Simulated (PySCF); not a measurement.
**C₆ coefficients of unlike pairs at B3LYP**

Calculated with PySCF 2.14 from the dipole response of each species, C₆(A,B) = (3/π) ∫ α_A(iu) α_B(iu) du, in atomic units, from isotropic polarisabilities. For ions this is the dispersion term alone; charge-induced terms of lower order in 1/R come first.

| species | configuration | basis | relativity | α (bohr³) | C₆ (like pair) |
| --- | --- | --- | --- | --- | --- |
| At | [Xe] 4f14 5d10 6s2 6p5 (2P) | aug-cc-pVQZ-PP with ECP60MDF (7s7p5d3f2g) | core potential | 40.70 | 499.0 |
| N | [He] 2s2 2p3 (4S) | def2-TZVPPD (6s3p3d1f) | none | 7.510 | 25.07 |
| P | [Ne] 3s2 3p3 (4S) | dyall-av3z (19s12p3d2f) | spin-free X2C | 26.85 | 199.6 |
| Si²⁺ | [Ne] 3s2 (1S) | dyall-av2z (13s9p2d) | none | 11.44 | 38.39 |

(1) Estimate C₆ for P with At.

No spin-orbit coupling is included.

The other pairs:

```
    pair     C₆
Si²⁺, At  137.8
    P, N  68.70
 Si²⁺, N  30.16
 Si²⁺, P  87.49
   N, At  110.3
```

Answers

(1) The integral gives 314.3. The combination rule 2 C_A C_B / (C_A α_B/α_A + C_B α_A/α_B) gives 315.3 and the geometric mean 315.5.
